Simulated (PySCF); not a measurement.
# C2H6Cl2Ti: core ionisation energies

Compound: TiMe2Cl2, C₂H₆Cl₂Ti (singlet state).
Bonds: Ti1–C2, Ti1–C6, Ti1–Cl10, Ti1–Cl11. Hydrogens: H3, H4, H5 on C2; H7, H8, H9 on C6.

Computed with PySCF 2.14.0, delta-SCF UKS SCAN, pcX-2 on the ionised atom (unc-x2c-TZVPall on a metal), pcseg-1 elsewhere, spin-free X2C. Vertical ΔSCF values, vacuum level as zero.

Problem. What binding energy does each computed site have?

Solution. 
| atom(s) | bonded to | level | binding energy (eV) | 2p1/2 (eV) | count |
| --- | --- | --- | --- | --- | --- |
| Cl10/Cl11 | Ti | Cl 2p3/2 | 205.46 | 207.12 | 2 |
| C2/C6 | 3 H and Ti | C 1s | 289.90 | – | 2 |
| Ti1 | 2 Cl and 2 C | Ti 2p3/2 | 462.99 | 468.71 | 1 |
| Cl10/Cl11 | Ti | Cl 1s | 2828.08 | – | 2 |

Problem. Express the binding energy of Cl 2p3/2 of Cl10/Cl11 in atomic units and per mole.

Solution. 205.46 eV = 7.5505 Eh = 19824 kJ/mol.

The first atom of each set that the bonding makes equivalent was ionised and stands for the set. Spin contamination (⟨S²⟩ against 0.75 for a pure doublet) is marked for Ti 2p3/2 of Ti1 (0.89), which makes this value less certain. For 2p shells one spin-free hole was relaxed; a mean-field spin–orbit operator and the ground-state splitting of the three 2p orbitals were then diagonalised within the shell. The shell's mean is (2 × 2p3/2 + 2p1/2)/3, and the degeneracies 2j + 1 give areas of 2:1. 2p1/2 minus 2p3/2 (ligand field included): Ti 5.72 eV, Cl 1.65 eV. Satellites of the metal's 2p lines aren't described. Geometry: PBE0-D3(BJ)/def2-SVP; no solvent, vibrations or thermal averaging. Metal 2p energies of this one-determinant scheme are less reliable than its 1s energies.

Timing: the PySCF run behind this (11 atoms in its input) needed 70 s on one thread of Arm Neoverse N1, with a peak memory of 0.54 GiB. The host was shared, so the time is rough.
